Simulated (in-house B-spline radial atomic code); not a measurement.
A calculation on Db8+: its settings, and results tabulated from the run. Level of theory: scalar-relativistic (X2C) Hartree-Fock with fractional occupations, spin-polarised, spherical fractional occupations, Fermi nucleus of rms radius 5.95995 fm; calculated with a B-spline radial code for spherical atoms.

Command:
```bash
python run_scf.py task.json out
```
Settings (nuclear radius in fm, mass in u):
```
Z                105
configuration    [Rn] 5f11
hamiltonian      x2c
method           hf,
spin_polarised   True
nucleus          fermi
rms_radius       5.95995
atomic_mass      268.12567
speed_of_light   137.035999084
```

Output (hartree, bohr):
```
 radial grid: 67 intervals, B-splines of order 8, outer radius 22.069 bohr

 iter        energy (Eh)    residual
    1      -39448.977187    2.43e+00
    2      -39480.217325    8.62e-01
    3      -39491.109223    2.39e-01
    4      -39491.853717    8.81e-02
    5      -39491.923820    2.49e-02
    6      -39491.932473    7.72e-03
    7      -39491.933800    7.87e-04
    8      -39491.933806    2.01e-04
    9      -39491.933807    7.38e-06
   10      -39491.933807    1.20e-06
   11      -39491.933807    1.30e-07

 total energy                    -39491.93381
 kinetic                           52874.8300
 electron-nucleus                -105779.3074
 Hartree                           14024.1976
 exact exchange                     -611.6541

 orbital      occ     eigenvalue          <r>       <r^2>       <1/r>       r_max
 1s up      1.000     -5952.3584     0.010024 0.000149991     193.687    0.005076
 1s down    1.000     -5952.3586     0.010024 0.000149991     193.687    0.005076
 2s up      1.000     -1185.1736    0.0451306  0.00249384     47.5579     0.03851
 2s down    1.000     -1185.1718    0.0451303  0.00249381     47.5581     0.03851
 2p up      3.000      -942.6981    0.0441105  0.00241203     29.8417     0.03364
 2p down    3.000      -942.6959      0.04411  0.00241197     29.8418     0.03364
 3s up      1.000      -318.7747     0.119292   0.0164728     16.2456      0.1112
 3s down    1.000      -318.7269     0.119284   0.0164707     16.2472      0.1112
 3p up      3.000      -252.5765     0.126115   0.0186061     11.6718      0.1166
 3p down    3.000      -252.5192     0.126105   0.0186032     11.6729      0.1166
 3d up      5.000      -201.2916     0.117267   0.0160772     10.2149     0.09674
 3d down    5.000      -201.2275     0.117249   0.0160722     10.2164     0.09673
 4s up      1.000       -92.7756     0.256822   0.0746399      6.7328      0.2469
 4s down    1.000       -92.7477     0.256841    0.074646     6.73107      0.2469
 4p up      3.000       -70.9223      0.28054   0.0895788      5.2172      0.2685
 4p down    3.000       -70.8979     0.280513   0.0895505     5.21686      0.2685
 4d up      5.000       -51.3106     0.291824   0.0979864     4.57089      0.2728
 4d down    5.000       -51.2806     0.291711   0.0978847      4.5715      0.2728
 5s up      1.000       -26.5273     0.519035    0.301126     2.97709      0.4991
 5s down    1.000       -26.3662     0.517864    0.299778     2.98708      0.4984
 5p up      3.000       -19.3037     0.585816    0.384965     2.38563      0.5576
 5p down    3.000       -19.0888     0.584484    0.383254     2.39268      0.5566
 4f up      7.000       -32.9005     0.279918   0.0905594     4.19258      0.2317
 4f down    7.000       -32.8275     0.280115   0.0906706     4.18929      0.2319
 5d up      5.000       -12.2529     0.670369    0.508755     1.99446      0.6203
 5d down    5.000       -11.9521     0.669599    0.507757     1.99727      0.6191
 6s up      1.000        -7.8141      1.07057     1.27461     1.31208       1.009
 6s down    1.000        -7.7034      1.07749     1.29051     1.29768       1.012
 6p up      3.000        -5.6342      1.26109     1.76908      1.0474       1.179
 6p down    3.000        -5.5638      1.27128      1.7964     1.03428       1.185
 5f up      7.000        -5.7189     0.824643    0.787818     1.56266      0.7065
 5f down    4.000        -5.1214     0.842814    0.826535     1.53288      0.7122
```

Run time, properties included: 0.62 s on 1 thread of Arm Neoverse V1, on a shared host.

Caution: exact exchange at fractional occupations of open shells leaves self-interaction of up to several eV.

One-electron X2C: radii and densities carry no picture-change correction, so inner-shell <1/r> comes out high (for 1s by about 2 % at Z = 33, 5 % at 54, 10 % at 75, 30 % at 118) and <r> low.
